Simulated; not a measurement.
`COC(F)C(F)F` and `FC(F)C(F)F` differ in one atom or group.

PBE0-D4/def2-TZVP geometries, multiplicity 1. Each molecule was computed in one conformer, which needn't be the lowest.

```tsv
property	`COC(F)C(F)F`
zero-point energy (PBE0-D4/def2-TZVP) / kJ/mol	227.0
HOMO–LUMO gap (PBE0/def2-TZVPP) / eV	10.09
LUMO energy (B3LYP/def2-TZVPP) / eV	0.87
HOMO–LUMO gap (PBE/def2-TZVPP) / eV	7.55
size of the dipole moment (B3LYP/def2-TZVPP) / D	3.42
LUMO energy (PBE0/def2-TZVPP) / eV	1.23
```

Problem. What does the change do to each property? (Best estimate.)

Solution. The program gave:
```tsv
property	`FC(F)C(F)F`	shift
zero-point energy (PBE0-D4/def2-TZVP) / kJ/mol	121.3	-105.7
HOMO–LUMO gap (PBE0/def2-TZVPP) / eV	11.26	1.17
LUMO energy (B3LYP/def2-TZVPP) / eV	0.99	0.12
HOMO–LUMO gap (PBE/def2-TZVPP) / eV	8.47	0.92
size of the dipole moment (B3LYP/def2-TZVPP) / D	2.32	-1.10
LUMO energy (PBE0/def2-TZVPP) / eV	1.38	0.15
```

With PBE0 the HOMO falls by 1.02 eV and the LUMO rises by 0.15 eV, so the gap widens by about 1.17 eV. PBE moves the HOMO by -0.87 eV and ωB97M-V by -1.02 eV. The zero-point energy changes by -105.7 kJ/mol with -12 modes. Dipoles are sizes alone; their direction can turn.

B3LYP here is the variant with VWN-RPA as its local correlation; programs differ in this.

Positive LUMOs are unbound, so they and the gaps depend on the basis.

Wall-clock times of runs on species here (8 to 12 atoms): PBE0-D4/def2-TZVPP single point (2 runs), 1.9 to 2.2 s each; B97M-V/def2-TZVPP single point (2 runs), 6.5 s each; PBE0-D4/def2-TZVP relaxation (2 runs), 12 to 22 s each; PBE0-D4/def2-TZVP vibrational analysis (2 runs), 78 s to 2.2 min each. They ran on 4 to 8 threads of Arm Neoverse V2. The hosts were shared with other jobs. The program was a development build.
